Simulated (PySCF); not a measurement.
Isomers of CH10OSi3. Level of theory: PySCF 2.14.0, PBE0-D3(BJ)/def2-SVP geometry optimisation, gas phase. One conformer each; no zero-point energy, no entropy. No frequencies were run at this level. Point groups hold within 0.08 Å.

Question: Rank from lowest to highest electronic energy at this level (kcal/mol).
A. `[CH3:1][SiH2:2][Si@H:3]([OH:4])[SiH3:5]` with C1–Si2–Si3–O4 180°, Si2–Si3–O4–H -178°
B. `[CH3:1][SiH2:2][O:3][SiH2:4][SiH3:5]` with C1–Si2–O3–Si4 67°, Si2–O3–Si4–Si5 67°

Answer: B (0.0), A (21.8).

As drawn, the higher has an O–H bond, which the lower lacks.

| SMILES | E (Eh) | E rel (kcal/mol) | dipole (D) | point group | A, B, C (MHz) |
| --- | --- | --- | --- | --- | --- |
| C[SiH2]O[SiH2][SiH3] | -987.04078 | 0.0 | 1.11 | C1 | 4503, 1029, 959.9 |
| C[SiH2][Si@H](O)[SiH3] | -987.00597 | 21.8 | 1.01 | C1 | 2634, 1481, 1044 |

Q: How do the relative energies change in single points at PBE0/def2-SVPD (no added dispersion term) on the same geometries?

A: 
```
                SMILES  PBE0-D3(BJ)/def2-SVP (kcal/mol)  PBE0/def2-SVPD (kcal/mol)  shift
  C[SiH2]O[SiH2][SiH3]                              0.0                        0.0    0.0
C[SiH2][Si@H](O)[SiH3]                             21.8                       18.4   -3.4
```

Each column counts from its own lowest isomer. The order is unchanged; the largest shift is 3.4 kcal/mol.

Wall times with 15 atoms in the input: TDDFT PBE0/def2-SVPD (2 runs), 41 s to 2.1 min each; PBE0-D3(BJ)/def2-SVP geometry optimisation (2 runs), 2.3 to 2.9 min each. They ran on one thread of Arm Neoverse N1 (where recorded). This isn't a like-for-like benchmark. Some hosts were shared with other jobs.
